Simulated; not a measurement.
One change: `CC(C)CO` becomes `BNC(C)C`.

PBE0-D4/def2-TZVP geometries, multiplicity 1. Each molecule was computed in one conformer, which needn't be the lowest.

```tsv
property	`CC(C)CO`
LUMO energy (B3LYP/def2-TZVPP) / eV	0.64
HOMO–LUMO gap (B3LYP/def2-TZVPP) / eV	8.13
HOMO–LUMO gap (ωB97M-V/def2-TZVPP) / eV	12.59
LUMO energy (ωB97M-V/def2-TZVPP) / eV	2.44
LUMO energy (PBE0/def2-TZVPP) / eV	0.99
HOMO energy (PBE/def2-TZVPP) / eV	-6.10
```

Q: What does the change do to each property? (Best estimate.)

A: The calculation gave: 
```
                               property  `BNC(C)C`  shift
    LUMO energy (B3LYP/def2-TZVPP) / eV       0.03  -0.61
  HOMO–LUMO gap (B3LYP/def2-TZVPP) / eV       7.63  -0.50
HOMO–LUMO gap (ωB97M-V/def2-TZVPP) / eV      12.21  -0.38
  LUMO energy (ωB97M-V/def2-TZVPP) / eV       2.04  -0.40
     LUMO energy (PBE0/def2-TZVPP) / eV       0.27  -0.72
      HOMO energy (PBE/def2-TZVPP) / eV      -6.57  -0.47
```

With PBE0 the HOMO falls by 0.11 eV and the LUMO falls by 0.72 eV, so the gap narrows by about 0.61 eV. PBE moves the HOMO by -0.47 eV and ωB97M-V by -0.03 eV.

B3LYP here is the variant with VWN-RPA as its local correlation; programs differ in this.

Positive LUMOs are unbound, so they and the gaps depend on the basis.

Wall-clock times of runs on species here (15 atoms): PBE0-D4/def2-TZVPP single point (2 runs), 2.6 to 2.7 s each; B97M-V/def2-TZVPP single point, 8.5 s; PBE0-D4/def2-TZVP relaxation (2 runs), 14 to 21 s each; PBE0-D4/def2-TZVP vibrational analysis, 2.9 min. They ran on 4 threads of Arm Neoverse V2 or Intel Xeon Platinum 8488C. The hosts were shared, so the times are rough. The program was a development build.
